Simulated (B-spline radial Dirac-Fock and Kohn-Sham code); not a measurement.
Method: Dirac-Fock ΔSCF + Breit + QED. Computed with a radial finite-basis atomic code. Free neutral atoms.

Q: Order these X-ray lines by photon energy, lowest first.
A. Co Kβ3
B. Se Kα2
C. W Lγ4
D. Ac Lη
E. Tb Lα2
F. Gd Lγ1

A: E (6240.7 eV), A (7644.8 eV), F (7778.7 eV), B (11180.4 eV), C (12067.9 eV), D (14072.7 eV).
